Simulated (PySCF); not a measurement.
BCl2FH3N, neutral, multiplicity 1.

```xyz
8

B      0.2177     0.2330     0.0000
F      1.4152     0.8817     0.0000
Cl    -0.1160    -0.7093     1.5518
Cl    -0.1160    -0.7093    -1.5518
N     -0.9149     1.4258     0.0000
H     -1.8530     1.0174     0.0000
H     -0.8124     2.0090     0.8365
H     -0.8124     2.0090    -0.8365
```
Charge 0, spin multiplicity 1.

The structure is a stationary point at B3LYP-D3(BJ)/def2-SVP. The structure was generated by enumeration; whether it is a known compound was not checked.

Method: KT2/pcSseg-1 in PySCF. Non-relativistic, no solvent.

Computed absolute GIAO shielding of each atom: isotropic value and principal components (ppm):
```csv
atom,σ(iso),σ11,σ22,σ33,span
B1,95.4,77.5,102.1,106.6,29.1
F2,285.8,248.5,292.1,316.8,68.4
Cl3,854.1,752.9,783.3,1025.9,273.0
Cl4,854.1,752.9,783.3,1025.9,273.0
N5,185.7,165.8,176.5,214.8,49.0
H6,28.4,24.5,25.8,34.8,10.3
H7,28.3,23.1,25.4,36.5,13.4
H8,28.3,23.1,25.4,36.5,13.4
```
